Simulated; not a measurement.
Relaxation path of C3H8Al2 (drawn as [AlH2]/[CH]=C\[CH2][AlH2]). Calculation: PBE-D3(BJ)/def2-TZVP, restricted.

```xyz
13

C     -1.1269    -0.7710    -0.8429
C      0.0055    -0.1666    -1.2392
C      0.7228     0.8907    -0.4461
Al     1.9137     0.0716     0.9377
Al    -2.1282    -0.4244     0.8403
H     -1.5670    -1.5238    -1.4889
H      0.4335    -0.4566    -2.1945
H      1.3821     1.4655    -1.1294
H      0.0078     1.6045     0.0132
H      2.5653     1.0454     2.0222
H      2.8430    -1.1448     0.4841
H     -1.5848     0.6472     1.8924
H     -3.4667    -1.2377     1.1510
```
Charge 0, spin multiplicity 1.

Energy above the end point at the optimiser's evaluations (trial steps that it rejected included):

```
evaluation | kcal/mol
        1 | ############################## 31.42
        2 | ######################### 25.96
        3 | ######################## 24.94
        4 | ######################## 24.69
        5 | ####################### 24.50
        6 | ####################### 24.41
        7 | ####################### 24.34
        8 | ####################### 24.26
        9 | ####################### 24.14
       10 | ####################### 23.63
       11 | ###################### 23.19
       12 | ##################### 22.39
       13 | #################### 21.32
       14 | ################### 19.81
       15 | ################# 18.04
       16 | ############### 15.83
       17 | ############ 12.99
       18 | ########## 10.58
       19 | ######## 8.87
       20 | ###### 6.20
       21 | ### 3.53
       22 | ## 1.67
       23 | # 0.56
       24 |  0.18
       25 |  0.07
       26 |  0.25
       27 |  0.01
       28 |  0.00
       29 |  0.00
       30 |  0.00
```

Distances along the way (Å):

| evaluation | C1–Al4 | C2–Al4 | Al4–Al5 | Al5–H10 |
|---|---|---|---|---|
| 1 | 3.62 | 2.90 | 4.07 | 5.06 |
| 6 | 3.65 | 2.83 | 4.24 | 4.94 |
| 12 | 3.24 | 2.55 | 4.00 | 4.04 |
| 18 | 2.24 | 2.17 | 3.11 | 2.71 |
| 24 | 2.13 | 2.16 | 2.69 | 1.86 |
| 30 | 2.14 | 2.18 | 2.67 | 1.84 |

Outcome: it rearranges (formed C1–Al4, C2–Al4, Al4–Al5, Al5–H10); minimum (C1).
